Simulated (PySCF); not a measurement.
C₅H₁₅Si₂, charge +1, singlet, at a GFN2-xTB geometry (a state made from the parent by changing its charge). Base run: CAMB3LYP/STO-3G run with PySCF.

Input for PySCF:
```python
from pyscf import gto, scf, dft

mol = gto.M(
    atom='''
C     2.29017309   -0.98254396    1.32807944
Si    1.25801722   -0.03586365    0.05134979
C     2.44970091    0.82414531   -1.14529081
Si   -1.14259816    0.03837005   -0.04437239
C    -1.64258543   -1.41169663   -1.17386128
C    -1.73843019   -0.17354738    1.75204689
C    -1.58001803    1.74266846   -0.77288564
H     1.68831250   -1.36034564    2.15202498
H     2.78441270   -1.83924095    0.87137279
H     3.07216677   -0.35505329    1.75469833
H     3.20960728    0.13671763   -1.51606059
H     1.94007805    1.24594787   -2.00915148
H     2.97443291    1.64126190   -0.65159526
H    -1.32015117   -2.37087335   -0.77794031
H    -2.72397510   -1.45607244   -1.27346288
H    -1.23479173   -1.31202166   -2.17608901
H    -1.36218512    0.60892166    2.40549671
H    -1.44105710   -1.13017786    2.17260243
H    -2.82346017   -0.13109698    1.79707372
H    -1.18240065    1.87544324   -1.77519341
H    -2.65851351    1.85788846   -0.84169034
H    -1.21138465    2.55945725   -0.15830076
''',
    basis='sto-3g',
    charge=1,
    verbose=4,
)

mf = dft.RKS(mol)
mf.xc = 'camb3lyp'
mf.kernel()
mf.analyze()
```

The base run was repeated with changes; each row names its change, and settings that it needs were set with it.

| change | ΔE vs base (mEh) | fitting functions | outcome |
|---|---|---|---|
| base | 0.000 | - | converged |
| auxbasis = def2-svp-ri | -658.7 | 574 | converged |
| auxbasis = cc-pvtz-jkfit | -0.547 | 1087 | converged |
| exchange = seminumerical (SGX) (with mf = sgx.sgx_fit(mf, auxbasis='def2-universal-jfit'); with mf.with_df.dfj = True) | - | - | cut at the time limit |
| auxbasis = def2-universal-jkfit | -2.650 | 901 | converged |
| auxbasis = default (with mf = mf.density_fit()) | -2.650 | 901 | converged |
| auxbasis = def2-universal-jfit | 623.3 | 512 | converged |
| auxbasis = even-tempered beta=1.6 | -12.551 | 683 | converged |
| auxbasis = even-tempered beta=3.0 | -32.544 | 312 | converged |
| only_dfj = on; auxbasis = def2-universal-jfit | -4.210 | 512 | converged |

A fitting set is made for a task (jfit for Coulomb, jkfit for Coulomb and exchange, ri for correlation) and for a family of orbital bases.
